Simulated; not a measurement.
Values are calculated unless marked as measured or tabulated.
Rf1.7+, 102.3 electrons, occupied as [Rn] 5f14 6d(up 0.3, down 0) 7s2 (fractional occupations, a model configuration).

Level of theory: scalar-relativistic Kohn-Sham, r2SCAN, spin-polarised, spherical densities, finite nucleus; meta-GGA in the generalised Kohn-Sham scheme; Fermi nuclear charge, rms radius 5.95 fm (estimated from 0.836 A^(1/3) + 0.57 fm) (a radial shooting solver on a logarithmic mesh with Libxc functionals).

Energy parts (hartree):
part                       energy
total                 -38465.1019
kinetic                48113.5063
electron-nucleus      -99961.5440
Hartree                13975.0305
exchange-correlation    -592.0946

Orbitals (lengths in bohr, moments of r in powers of bohr):
| orbital | occ. | eigenvalue (hartree) | <1/r> |
|---|---|---|---|
| 1s down | 1 | -5799.937 | 156.3 |
| 1s up | 1 | -5799.937 | 156.3 |
| 2s up | 1 | -1141.724 | 36.95 |
| 2s down | 1 | -1141.724 | 36.95 |
| 2p up | 3 | -899.6204 | 28.36 |
| 2p down | 3 | -899.6202 | 28.36 |
| 3s down | 1 | -300.2689 | 13.41 |
| 3s up | 1 | -300.2688 | 13.41 |
| 3p down | 3 | -234.6795 | 11.06 |
| 3p up | 3 | -234.6794 | 11.06 |
| 3d up | 5 | -188.2503 | 10.07 |
| 3d down | 5 | -188.2502 | 10.07 |
| 4s up | 1 | -82.58958 | 5.873 |
| 4s down | 1 | -82.58944 | 5.873 |
| 4p up | 3 | -61.23745 | 4.971 |
| 4p down | 3 | -61.23734 | 4.971 |
| 4d up | 5 | -43.45382 | 4.470 |
| 4d down | 5 | -43.45367 | 4.470 |
| 4f up | 7 | -25.96945 | 4.122 |
| 4f down | 7 | -25.96931 | 4.122 |
| 5s up | 1 | -20.03329 | 2.726 |
| 5s down | 1 | -20.03281 | 2.726 |
| 5p up | 3 | -13.15174 | 2.293 |
| 5p down | 3 | -13.15143 | 2.293 |
| 5d up | 5 | -6.92841 | 1.939 |
| 5d down | 5 | -6.92823 | 1.939 |
| 6s up | 1 | -3.47138 | 1.171 |
| 6s down | 1 | -3.46895 | 1.172 |
| 6p up | 3 | -1.83155 | 0.8968 |
| 6p down | 3 | -1.82509 | 0.8985 |
| 5f up | 7 | -1.23433 | 1.412 |
| 5f down | 7 | -1.23288 | 1.413 |
| 7s up | 1 | -0.66294 | 0.4333 |
| 7s down | 1 | -0.65527 | 0.4309 |
| 6d up | 0.3 | -0.56783 | 0.5586 |
| 6d down | 0 | -0.55785 | 0.5581 |

The highest occupied level is 6d up at -15.451 eV. The spin density at the nucleus is 1.32 e/bohr^3 (1s 0.06, 2s -0.52, 3s 0.31, 4s 0.44, 5s 0.25, 6s -10.80, 7s 11.58). Summed over all electrons, <r^2> = 64.06 bohr^2, which gives a Langevin (diamagnetic) susceptibility term of -50.7 x 10^-6 cm^3/mol.

Run time: the calculation behind this needed 0.37 s of wall time on one thread (processor not recorded).
